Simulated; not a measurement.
Reactions of `[F][InH2]`.

Calculated with an electronic-structure code (gas phase, PBE0-D4/def2-TZVP geometries, no zero-point term in ΔE). CCSD(T)/CBS is the MP2 limit (def2-TZVPP, def2-QZVPP) plus CCSD(T) − MP2 in def2-TZVPP, frozen cores. This one scheme is used for every species, atoms too. Open shells (•) are unrestricted, without spin–orbit coupling. Spin–orbit coupling would lower the free atoms: a little for F; strongly for In. Elements past krypton have def2 core potentials. Bonds to Ge, In, Se are less sure, by a few kJ/mol each and by 10 to 20 or more in all where they break to atoms, as the def2 sets lack core-valence functions. Scalar relativity is left out up to krypton. One conformer a species, not always the lowest. Close contacts that the SMILES don't draw, and that count in the energies: In···N 2.39 Å in `N[SiH2][NH][InH2]`; Cl···Al 2.53 Å in `[AlH2][CH2]C(Cl)Cl`.

Problem. Order these by ΔE at CCSD(T)/CBS, lowest first. (An estimate is asked.)
A. `[F][InH2]` → F• + 2 H• + In•
B. `[F][InH2]` + `CC(C)(C)N` → `CC(C)(C)[NH][InH2]` + H–F
C. `[F][InH2]` → F• + `[InH2]`•
D. `[F][InH2]` + `C[SiH](F)[SeH]` → `[SeH][InH2]` + `C[SiH](F)F`
E. `[F][InH2]` + `[AlH2][CH2]C(Cl)Cl` → `Cl[CH](Cl)[InH2]` + `F[CH2][AlH2]`
F. `[F][InH2]` + `C[N]([SiH3])[GeH3]` → `C[N]([GeH3])[InH2]` + `F[SiH3]`
G. `[F][InH2]` + `[SiH3]`• → `[F][InH]`• + SiH₄
H. `[F][InH2]` + `N[SiH2]N` → `N[SiH2][NH][InH2]` + H–F

Solution. D (-134.7 kJ/mol), G (-95.2 kJ/mol), F (-33.7 kJ/mol), H (+12.2 kJ/mol), B (+46.7 kJ/mol), E (+203.6 kJ/mol), C (+519.4 kJ/mol), A (+933.9 kJ/mol).

Largest T1 diagnostic: 0.021, for `[F][InH]`•.

Wall-clock times of runs on species here (2 to 18 atoms): PBE0-D4/def2-TZVPP single point (19 runs), 0.15 to 20 s each on 2 to 4 threads, plus one NVIDIA H100 GPU for 2 of the runs; PBE0-D4/def2-TZVP vibrational analysis (17 runs), 1.2 s to 9.5 min each on 2 to 4 threads, plus one NVIDIA H100 GPU for one of the runs. They ran on various AMD EPYC and Arm Neoverse processors (where recorded). Some hosts and some GPUs were shared, and the program was a development build.
